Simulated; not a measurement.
C$_{2}$H$_{7}$Si$_{2}$ (`C=C[SiH][SiH3]`) radical. Charge 0, multiplicity 2.

```tsv
atom	x (Å)	y (Å)	z (Å)
C1	-1.2241	-1.2329	-0.9512
C2	-0.6412	-1.4357	0.2375
Si3	0.7539	-0.4403	0.9047
Si4	0.9963	1.6995	0.0319
H5	-0.9288	-0.4173	-1.6052
H6	-2.0200	-1.8743	-1.3171
H7	-0.9813	-2.2813	0.8340
H8	0.8420	-0.5340	2.3875
H9	1.0593	1.6201	-1.4528
H10	-0.1242	2.6111	0.3984
H11	2.2680	2.2851	0.5322
```

(1) What are the harmonic wavenumbers in cm⁻¹ at PBE0-D4/def2-TZVP (finite differences of forces, unscaled)? (Best estimate.)

(2) Is this a minimum?

(3) Give the ideal-gas thermochemistry at 298.15 K and 1 bar (rigid rotor, harmonic oscillator; point group C1, symmetry number 1).

Answers

(1) The program gave: 74, 100, 123, 305, 354, 423, 479, 532, 552, 669, 772, 876, 931, 939, 963, 1016, 1022, 1284, 1420, 1606, 2200, 2210, 2218, 2229, 3133, 3142, 3220.

(2) Yes, all 27 modes are real.

(3) Zero-point energy 196.2 kJ/mol; H(298) − E = 217.6 kJ/mol; entropy 353.3 J/(mol·K), of which translation 164.6, rotation 111.3, vibration 71.6, electronic 5.8; G(298) − E = 112.3 kJ/mol. Modes under 100 cm⁻¹ are hindered rotations or soft bends, so the harmonic entropy is rough.

Wall times of runs on this molecule (11 atoms): PBE0-D4/def2-TZVP relaxation, 14 s; PBE0-D4/def2-TZVP vibrational analysis, 82 s. They ran on 4 threads of Intel Xeon 6975P-C. The hosts were shared, and the program was a development build.
